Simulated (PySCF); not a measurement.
# U⁸⁸⁺ (uranium, charge +88) across methods

[He] 2s2, closed-shell 1S. All numbers are calculated (PySCF 2.14, scalar relativity by spin-free X2C-1e, in an even-tempered Gaussian basis (18 s from 80 bohr⁻², ratio 2.2; 8 p from 120 bohr⁻², ratio 2.4; 5 d from 360 bohr⁻², ratio 2.4; 5 f from 550 bohr⁻², ratio 2.4; 4 g from 820 bohr⁻², ratio 2.4)).

```tsv
method	E (hartree)	mean ε 1s (eV)	mean ε 2s (eV)	Σ⟨r²⟩ (bohr²)	⟨S²⟩
PBE	-12034.83	-127916.3	-32269.7	0.007556	0.000
PW91	-12035.21	-127923.6	-32271.6	0.007556	0.000
PBE0	-12034.07	-128116.5	-32311.8	0.007557	0.000
UHF	-12031.72699	-128716.7	-32436.7	0.007558	0.000
revPBE	-12036.15	-127921.1	-32271.4	0.007556	0.000
LDA	-12021.39	-127796.1	-32243.2	0.007565	0.000
```

Problem. Estimate the same row for r2SCAN.

Solution. E (hartree) = -12033.34; mean ε 1s (eV) = -127995.1; mean ε 2s (eV) = -32280.5; Σ⟨r²⟩ (bohr²) = 0.007558; ⟨S²⟩ = 0.000.
